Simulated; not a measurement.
Input:

Input:
```yaml
crystal:
  periodic: [false, false, false]
  atoms:
    - {symbol: La, position_ang: [0.23714265, 0.15670116, 0.03991453]}
    - {symbol: F, position_ang: [-1.29457714, 0.64011785, -1.35774548]}
    - {symbol: F, position_ang: [-0.20732629, -1.63255851, 1.10495345]}
basis:
  gaussian:
    orbitals: def2-TZVPD
hamiltonian:
  xc: {name: B2GP-PLYP}
magnetization: {spin_polarized: true, initial_magnetization: 1}
correlation: {electrons: outside_noble_gas}
```

Task: What final total energy does it print?

Result: -231.18681 Eh (B2GP-PLYP/def2-TZVPD). The basis has 123 functions.

The spin state was set by rule; other spins were not relaxed.
